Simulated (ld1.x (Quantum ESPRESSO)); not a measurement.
**Scattering properties, TM potential for iron**

```
Element                 : iron (Fe)
Generator               : ld1.x (Quantum ESPRESSO) 7.5
Type                    : norm-conserving Troullier–Martins (Kleinman–Bylander form)
Functional              : LDA (PZ)
Relativity              : scalar-relativistic
Frozen core             : [Ne]
Valence charge          : 16
Reference configuration : 3s2 3p6 3d6.5 4s1.5 4p0
Partial waves           : 3s (bound): rc 1.20 bohr; 3p (bound): rc 0.90 bohr; 3d (bound): rc 1.25 bohr
Local potential         : all-electron potential smoothed inside 1.20 bohr (lloc = -1)
Core correction         : none
```

Occupied shells without a wave of their own: 4s. They enter only through the test configuration that unscreens the potential.

The phase is arctan(r·u′/u) with u = r·R(r), unwrapped; energies in Ry, scanned from -9 to 5 Ry. A pole is an energy at which the radial function vanishes at the test radius. The pseudo phase is shifted by a multiple of π to meet the all-electron one at the reference energy, and phase errors are pseudo minus all-electron; the curves can meet again beyond the range given. Levels narrower than the energy grid can be missing from the lists of poles.

```json
{"channel": "s", "radius (bohr)": "1.35", "reference energy (Ry)": "-6.69", "poles, all-electron": "-5.34", "poles, pseudo": "-5.34", "unbroken range about the reference energy with phases within 0.05 rad": "below 4.8", "phase error 1 Ry above the reference energy (rad)": "+0.000"}
{"channel": "p", "radius (bohr)": "1.35", "reference energy (Ry)": "-4.23", "poles, all-electron": "-2.60", "poles, pseudo": "-2.60", "unbroken range about the reference energy with phases within 0.05 rad": "the whole range", "phase error 1 Ry above the reference energy (rad)": "+0.000"}
{"channel": "d", "radius (bohr)": "1.35", "reference energy (Ry)": "-0.42", "poles, all-electron": "1.62", "poles, pseudo": "1.68", "unbroken range about the reference energy with phases within 0.05 rad": "the whole range", "phase error 1 Ry above the reference energy (rad)": "+0.003"}
```

Phases in the d channel:

```tsv
E (Ry)	all-electron	pseudo
-9.00	1.318	1.319
-8.76	1.314	1.315
-8.52	1.310	1.311
-8.28	1.306	1.307
-8.04	1.302	1.303
-7.80	1.297	1.298
-7.56	1.292	1.294
-7.32	1.287	1.288
-7.08	1.282	1.283
-6.84	1.276	1.277
-6.60	1.270	1.271
-6.36	1.263	1.264
-6.12	1.256	1.257
-5.88	1.248	1.250
-5.64	1.240	1.241
-5.40	1.230	1.232
-5.16	1.220	1.222
-4.92	1.210	1.212
-4.68	1.197	1.200
-4.44	1.184	1.186
-4.20	1.169	1.171
-3.96	1.152	1.155
-3.72	1.132	1.135
-3.48	1.110	1.113
-3.24	1.084	1.087
-3.00	1.053	1.056
-2.76	1.016	1.019
-2.52	0.970	0.974
-2.28	0.912	0.916
-2.04	0.837	0.842
-1.80	0.738	0.742
-1.56	0.601	0.606
-1.32	0.411	0.415
-1.08	0.149	0.152
-0.84	-0.178	-0.177
-0.60	-0.518	-0.517
-0.36	-0.805	-0.805
-0.12	-1.019	-1.018
0.12	-1.172	-1.171
0.36	-1.284	-1.282
0.60	-1.367	-1.364
0.84	-1.432	-1.428
1.08	-1.484	-1.479
1.32	-1.527	-1.521
1.56	-1.562	-1.556
1.80	-1.593	-1.586
2.04	-1.621	-1.612
2.28	-1.645	-1.636
2.52	-1.667	-1.657
2.76	-1.688	-1.677
3.00	-1.708	-1.695
3.24	-1.726	-1.712
3.48	-1.744	-1.728
3.72	-1.762	-1.744
3.96	-1.780	-1.760
4.20	-1.798	-1.776
4.44	-1.816	-1.791
4.68	-1.834	-1.806
4.92	-1.853	-1.822
```

Run time: the calculation behind this took 1.4 s of wall time on one thread (processor not recorded).
